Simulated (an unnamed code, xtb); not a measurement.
One start relaxed at several levels (xtb for GFN2-xTB, else the unnamed code in def2-TZVP; the unnamed code runs restricted): Se2Zn2, start arrangement: zigzag chain, atoms in the order Zn-Se-Zn-Se.

```xyz
4

Zn    -0.9178    -2.4439    -1.7198
Se    -0.3473    -0.2377    -1.1028
Zn     0.3473     0.2377     1.1028
Se     0.9178     2.4439     1.7198
```
Charge 0, spin multiplicity 1.

Bonds are judged by distance (1.2 times the sum of covalent radii, 1.32 for bridging hydrogen, 1.5 where pieces are held stiffly; atoms across a flat four-ring of two O, N, S or halogen bridges, and doubly bridged s-block atoms, are not joined).

```tsv
level	first stationary point	lowering from it (kcal/mol)	final structure	point group	Se–Zn bonds (Å)	lowest mode (cm⁻¹)	rough cost (core-s, shared machine)
GFN2-xTB	minimum	0.0	network as at the start; a trans-bent chain Zn–Se–Zn–Se	Cs	2.188 to 2.543	45	-
PBE-D3(BJ)	minimum	0.0	network as at the start; planar, 3 bonds (1 Se with 1 neighbour, 1 Se with 2 neighbours, 1 Zn with 1 neighbour, 1 Zn with 2 neighbours)	Cs	2.226 to 2.340	38	200
```

The multiplicity was held at 1; other spin states were not compared, and one may lie lower.
GFN2-xTB: Another start of this set ends 22.9 kcal/mol lower at this level (planar, 5 bonds (2 Se with 2 neighbours, 2 Zn with 3 neighbours); D2h).
PBE-D3(BJ): Another start of this set ends 37.1 kcal/mol lower at this level (planar, 5 bonds (2 Se with 2 neighbours, 2 Zn with 3 neighbours); D2h).
